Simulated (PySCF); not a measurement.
HCl3OTi (SMILES [OH][Ti]([Cl])([Cl])[Cl]), singlet, geometry from GFN2-xTB (such geometries of metal compounds can be far from the true shape).

The PySCF input:
```python
from pyscf import gto, scf, dft
import numpy

mol = gto.M(
    atom='''
Ti   -0.318983    0.164223    0.016657
Cl    1.286542    1.400771   -0.628028
Cl    0.369420   -0.633381    1.863900
Cl   -0.240474   -1.496128   -1.309787
O    -1.799289    0.926331    0.093956
H    -2.651354    1.365001    0.138450
''',
    basis='aug-cc-pvdz',
    charge=0,
    spin=0,
    verbose=4,
)
print('smallest overlap eigenvalue', numpy.linalg.eigvalsh(mol.intor('int1e_ovlp'))[0])

mf = dft.RKS(mol)
mf.xc = 'pbe0'
mf = mf.density_fit(auxbasis='def2-universal-jkfit')
mf.kernel()
```

Question: Estimate the total energy that DF-PBE0/aug-cc-pVDZ (PySCF) returns for this input.

Answer: -2305.4645 Eh

Question: Give the dipole moment at the level DF-PBE0/aug-cc-pVDZ.

Answer: 3.44 D

Question: Give the HOMO energy at the level DF-PBE0/aug-cc-pVDZ.

Answer: -9.03 eV

Question: What nuclear repulsion energy does DF-PBE0/aug-cc-pVDZ give?

Answer: 555.1847 Eh

Question: What Mulliken (on the basis functions themselves) charges in atom order does DF-PBE0/aug-cc-pVDZ give?

Answer: Ti1 0.74, Cl2 -0.18, Cl3 -0.18, Cl4 -0.18, O5 -0.41, H6 0.21
